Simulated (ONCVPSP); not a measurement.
**Before and after: ONCV potential for uranium**

ONCVPSP 4.0.1 input, shortened (lines: element, Z, core and valence counts, functional; n l f; lmax; l rc ep ncon nbas qcut; lloc lpopt rc5 dvloc0; l nproj debl; icmod fcfact rcfact), PBE, scalar-relativistic:

```
  U 92.00   13    6        4      upf
    1    0    2.00
    2    0    2.00
    2    1    6.00
    3    0    2.00
    3    1    6.00
    3    2   10.00
    4    0    2.00
    4    1    6.00
    4    2   10.00
    4    3   14.00
    5    0    2.00
    5    1    6.00
    5    2   10.00
    5    3    3.00
    6    0    2.00
    6    1    6.00
    6    2    1.00
    7    0    1.75
    7    1    0.25
    3
    0    2.50    0.00    4    7    6.30
    1    2.80    0.00    4    7    5.10
    2    3.85    0.00    4    9    4.60
    3    1.55    0.00    3    7   12.50
    3    5    1.55    0.00
    0    3    1.00
    1    2    1.00
    2    3    0.60
    3    0    1.00
    1    0.60    0.00
```

All-electron outer shells of the reference configuration (PBE, scalar-relativistic, ld1.x):

| shell | level (eV) | outermost node (bohr) | outermost maximum (bohr) |
| --- | --- | --- | --- |
| 5p | -207.58 | 0.41 | 0.71 |
| 5d | -99.34 | 0.43 | 0.80 |
| 6s | -48.23 | 0.78 | 1.35 |
| 6p | -23.60 | 0.89 | 1.61 |
| 7s | -4.46 | 1.75 | 3.46 |
| 5f | -3.70 | 0.44 | 1.05 |
| 6d | -2.61 | 1.07 | 2.41 |
| 7p | -1.33 | 2.21 | 4.97 |

Change: d: qcut 3.4.

Cutoffs: the cutoffs (Ha) at which the residual kinetic energy of the hardest occupied pseudo-wave falls to 1 and 0.1 mHa per electron; they do not see the model core or the augmentation charge, which bear on the density cutoff. Errors are all-electron minus pseudo energies relative to the spin-unpolarised reference configuration.

Problem. What does the change do?

Solution. The potential gets neither clearly harder nor softer (50 Ha and 57 Ha → 50 Ha and 57 Ha); the bound ghosts move from p, s to d, p, s; the lowest positive-energy flag moves from d at 58.2 eV to none; of the 4 tests that both files solve, the error grows in 1 and shrinks in 1 by more than 15 % and 0.3 meV (median size 6.9 → 8.1 meV); the range in which the d phases agree widens (upper end 2.1 → 4.7).

| quantity | base | changed |
| --- | --- | --- |
| cutoff, loose | 50 Ha | 50 Ha |
| cutoff, tight | 57 Ha | 57 Ha |
| loose cutoff by channel | s 12 Ha, p 4.9 Ha, d 4.9 Ha, f 50 Ha | s 12 Ha, p 4.9 Ha, d 4.1 Ha, f 50 Ha |
| bound ghosts | s, p | s, p, d |
| GHOST(+) flags under 300 eV | d at 58.2 eV | none |
| error for 5f3 6s2 6p6 6d1 7s2 7p0, meV [ΔE -0.78 eV] | +0.4 | +0.4 |
| error for 5f3 6s2 6p6 6d1 7s1 7p0, meV [ΔE 5.93 eV] | -3.6 | -3.7 |
| error for 5f3 6s2 6p6 6d1 7s0 7p0, meV [ΔE 17.98 eV] | -10 | -13 |
| error for 5f2 6s2 6p6 6d1 7s2 7p0, meV [ΔE 7.72 eV] | +34 | +20 |
| s: phases at 2.53 bohr within 0.05 rad from the reference energy up to (Ha; the scan ends near 5) | to the end of the scan | to the end of the scan |
| p: phases at 2.84 bohr within 0.05 rad from the reference energy up to (Ha; the scan ends near 5) | 3.8 | 3.8 |
| d: phases at 3.90 bohr within 0.05 rad from the reference energy up to (Ha; the scan ends near 5) | 2.1 | 4.7 |
| f: phases at 1.57 bohr within 0.05 rad from the reference energy up to (Ha; the scan ends near 5) | 3.1 | 3.1 |
| rms error of d²Exc/dni dnj with the model core, mHa | 0.70 | 0.69 |

 A true bound ghost makes a file unfit for plane-wave use even where its test errors are small: the radial tests pick states by their node count and pass the ghost by.

The phases are scanned on a grid, which can step over a narrow ghost, so a range of agreement may be shorter than given.

Timing: of two timed runs behind this, the shorter needed 7.6 s of wall time and the longer 7.7 s, on one thread (processor not recorded).
